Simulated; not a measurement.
`CNB(F)[SiH2]Cl` + `C=C1N[SiH2]1` → `C=C1[SiH2]N1C` + `NB(F)[SiH2]Cl`  (substitution at a C–N bond)

Calculated with an electronic-structure code (gas phase, PBE0-D4/def2-TZVP geometries, no zero-point term in ΔE). CCSD(T)/CBS adds triple-zeta CCSD(T) − MP2 to the extrapolated MP2 energy (def2 sets, frozen cores). Functionals use def2-TZVPP. Each species was taken in one conformer, which may not be the lowest.

```tsv
level	ΔE (kcal/mol)	difference from CCSD(T)/CBS
PBE-D4	-3.4	-0.5
r2SCAN-D4	-3.3	-0.4
ωB97M-V	-3.1	-0.2
PBE0	-3.2	-0.3
HF/def2-TZVPP	-3.7	-0.8
CCSD(T)/def2-TZVPP	-3.0	-0.1
HF/def2-QZVPP	-3.7	-0.8
MP2/def2-QZVPP	-4.0	-1.1
SCS-MP2/def2-QZVPP	-3.6	-0.7
MP2/CBS(def2)	-4.0	-1.1
CCSD(T)/CBS	-2.9	0
```

Largest T1 diagnostic among the species: 0.014.

CCSD(T)/CBS has its own doubt, a few kJ/mol and more with outer-core shells, so smaller differences from it don't rank the levels.

Wall times of runs on species here: PBE0-D4/def2-TZVP vibrational analysis (2 runs), 2 to 2.1 min each. They ran on 2 to 4 threads of Arm Neoverse V1 (where recorded). Some shared hosts; development build.
